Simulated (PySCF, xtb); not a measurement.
C2H7ClSi, SMILES C[SiH](C)Cl.

xtb with GFN2-xTB at its own geometry gives an orbital gap of 6.34 eV and a dipole moment of 2.25 D.

Geometry: r2SCAN-D4/def2-SVP.

### Question
What does PBE/def2-TZVP run with PySCF give? (An estimate is asked for; the answer gives what the named calculation found.)

### Answer
gap 7.13 eV (levels -7.17 and -0.04 eV), dipole 2.08 D.
